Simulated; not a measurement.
Consider the cleavage of the B–B bond: `BB(C)Cl` + `[NH2][AlH][Cl]` → `B[NH][AlH][Cl]` + `CBCl`.

Calculated with an electronic-structure code (gas phase, PBE0-D4/def2-TZVP geometries, no zero-point term in ΔE). CCSD(T)/CBS is the MP2 limit (def2-TZVPP, def2-QZVPP) plus CCSD(T) − MP2 in def2-TZVPP, frozen cores. Functionals use def2-TZVPP. Each species was taken in one conformer, which may not be the lowest. Close contacts that the SMILES don't draw, and that count in the energies: H···Al 1.99 Å in `B[NH][AlH][Cl]`.

```tsv
level	ΔE (kJ/mol)
revPBE-D4	-130.7
B97M-V	-128.1
r2SCAN0-D4	-137.9
ωB97M-V	-138.4
PBE	-133.8
r2SCAN	-136.7
HF/def2-SVP	-134.0
MP2/def2-SVP	-164.1
```

Question: What does CCSD(T)/CBS give? (An estimate is asked.)

Answer: The calculation gave: -135.5 kJ/mol. The listed levels differ from it by 4.8, 7.4, -2.4, -2.9, 1.7, -1.2, 1.5, -28.6 kJ/mol.

Largest T1 diagnostic among the species: 0.012.

At CCSD(T), def2-SVP lies −25.1 kJ/mol from the extrapolated value and def2-TZVPP −1.9 kJ/mol. In def2-TZVPP, CCSD(T) changes the Hartree–Fock value by −17.2 kJ/mol (the triples alone add −3.9 kJ/mol) and MP2 changes it by −21.2 kJ/mol.

CCSD(T)/CBS has its own doubt, a few kJ/mol and more with outer-core shells, so smaller differences from it don't rank the levels.

Wall-clock times of runs on species here (6 to 9 atoms): CCSD(T)/def2-SVP single point (4 runs), 0.5 to 2.9 s each; PBE0-D4/def2-TZVP vibrational analysis (4 runs), 23 s to 2.2 min each. They ran on 2 threads of Arm Neoverse V1 or Intel Xeon 6975P-C (where recorded). Some hosts were shared, so the times are rough. The program was a development build.
